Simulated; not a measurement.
Species: Ti. Configuration: [Ar] 3d1 4s2 4f1 (not the ground configuration). All-electron calculation, Dirac Kohn-Sham, PBE, spin-unpolarised, spherical densities, finite nucleus; open shells fill j = l - 1/2 first; Fermi nuclear charge, rms radius 3.5921 fm. Program: a radial shooting solver on a logarithmic mesh with Libxc functionals.

Unscreened Slater integrals over Kohn-Sham orbitals (cm^-1). Large and small components are both included. Empty in this configuration: 3d5/2.

\begin{tabular}{lr}
integral & value \\ \hline
F0(4f5/2,4f5/2) & 11654 \\
F2(4f5/2,4f5/2) & 6747.2 \\
F4(4f5/2,4f5/2) & 4593.6 \\
F0(4f5/2,4s1/2) & 14311 \\
G3(4f5/2,4s1/2) & 75.532 \\
F0(4f5/2,3d3/2) & 14317 \\
F2(4f5/2,3d3/2) & 223.35 \\
G1(4f5/2,3d3/2) & 10.143 \\
G3(4f5/2,3d3/2) & 5.6638 \\
F0(4f5/2,3p3/2) & 14318 \\
F2(4f5/2,3p3/2) & 128.51 \\
G2(4f5/2,3p3/2) & 1.2494 \\
G4(4f5/2,3p3/2) & 0.79527 \\
F0(4f5/2,3d5/2) & 14317 \\
F2(4f5/2,3d5/2) & 224.41 \\
F4(4f5/2,3d5/2) & 19.978 \\
G1(4f5/2,3d5/2) & 10.247 \\
G3(4f5/2,3d5/2) & 5.7224 \\
G5(4f5/2,3d5/2) & 3.8831 \\
F0(4s1/2,4s1/2) & 65759 \\
F0(4s1/2,3d3/2) & 81434 \\
G2(4s1/2,3d3/2) & 11741 \\
F0(4s1/2,3p3/2) & 83816 \\
G1(4s1/2,3p3/2) & 5749.5 \\
F0(4s1/2,3d5/2) & 81406 \\
G2(4s1/2,3d5/2) & 11795 \\
F0(3d3/2,3d3/2) & 149810 \\
F2(3d3/2,3d3/2) & 69296 \\
F0(3d3/2,3p3/2) & 165310 \\
F2(3d3/2,3p3/2) & 78073 \\
G1(3d3/2,3p3/2) & 97228 \\
G3(3d3/2,3p3/2) & 58683 \\
F0(3d3/2,3d5/2) & 149630 \\
F2(3d3/2,3d5/2) & 69217 \\
G2(3d3/2,3d5/2) & 69187 \\
G4(3d3/2,3d5/2) & 43051 \\
F0(3p3/2,3p3/2) & 185680 \\
F2(3p3/2,3p3/2) & 93357 \\
F0(3p3/2,3d5/2) & 165090 \\
F2(3p3/2,3d5/2) & 77956 \\
G1(3p3/2,3d5/2) & 97099 \\
G3(3p3/2,3d5/2) & 58602 \\
F0(3d5/2,3d5/2) & 149450 \\
F2(3d5/2,3d5/2) & 69138 \\
F4(3d5/2,3d5/2) & 43020 \\
\end{tabular}

The calculation behind this took 0.15 s of wall time on one thread (processor not recorded).
